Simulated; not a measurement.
Question: Valence configurations of No II (all share [Rn]). Calculated with a radial shooting solver on a logarithmic mesh with Libxc functionals: Dirac Kohn-Sham, PBE, spin-unpolarised, spherical densities, point nucleus; open shells are shared between the two j in proportion to 2j + 1. Order these by energy: 5f14 6d1; 5f13.5 6d0.5 7s1; 5f13 6d1 7p1; 5f13 6d1 7s1; 5f12 7s1 7p2; 5f12 6d1 7p2; 5f13.5 7s1 7p0.5; 5f11 6d2 7p2; 5f14 7s1; 5f13 7s1 7p1.

Answer: From the lowest, in eV above it: 5f14 7s1 0.000; 5f13.5 6d0.5 7s1 3.707; 5f14 6d1 3.813; 5f13.5 7s1 7p0.5 4.392; 5f13 6d1 7s1 8.296; 5f13 7s1 7p1 10.364; 5f13 6d1 7p1 13.376; 5f12 7s1 7p2 27.343; 5f12 6d1 7p2 29.213; 5f11 6d2 7p2 46.210. NIST lists [Rn] 5f14 7s1 as the ground configuration; this level of theory agrees among the configurations tried. The energies are those of spherical spin-averaged densities, not of single terms.

Time and hardware: 10 timed runs behind this needed 0.31 to 0.34 s of wall time each (median 0.33 s), on one thread (processor not recorded).
